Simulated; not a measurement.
Reaction (substitution at a C–C bond): `C[C]1(F)[NH][AlH]1` + `O=C(O)O` → `COC(=O)O` + `F[CH]1[NH][AlH]1`

Gas-phase electronic energies from the program, PBE0-D4/def2-TZVP geometries. CBS: MP2 limit from def2 TZ/QZ plus the TZ coupled-cluster correction, frozen cores. Functionals use def2-TZVPP. B3LYP here is the variant with VWN-RPA as its local correlation; programs differ in this. Each species was taken in one conformer, which may not be the lowest.

Problem. Is it downhill or uphill in electronic energy at CCSD(T)/CBS, and by how much? (Estimate.)

Solution. Computed: Uphill: ΔE = +63.5 kJ/mol.

Problem. What do these levels give: r2SCAN-D4, B3LYP-D4, ωB97X-V, B2PLYP, PBE0, HF/def2-TZVPP, SCS-MP2/def2-TZVPP, CCSD(T)/def2-TZVPP, HF/def2-QZVPP, MP2/def2-QZVPP, MP2/CBS(def2), CCSD/CBS(def2)? (An estimate is asked.)

Solution. The calculation gave: r2SCAN-D4 63.9, B3LYP-D4 58.0, ωB97X-V 58.8, B2PLYP 59.0, PBE0 63.0, HF/def2-TZVPP 51.0, SCS-MP2/def2-TZVPP 60.8, CCSD(T)/def2-TZVPP 61.6, HF/def2-QZVPP 50.3, MP2/def2-QZVPP 67.8, MP2/CBS(def2) 68.8, CCSD/CBS(def2) 62.3 kJ/mol.

Largest T1 diagnostic among the species: 0.015.

In def2-TZVPP, CCSD(T) changes the Hartree–Fock value by +10.6 kJ/mol (the triples alone add +1.2 kJ/mol) and MP2 changes it by +15.9 kJ/mol.

Wall-clock times of runs on species here (6 to 10 atoms): PBE0-D4/def2-TZVPP single point (4 runs), 1.2 to 3 s each; PBE0-D4/def2-TZVP vibrational analysis (3 runs), 41 to 94 s each. They ran on 2 to 4 threads of various AMD EPYC, Arm Neoverse and Intel Xeon processors. The hosts were shared, so the times are rough. The program was a development build.
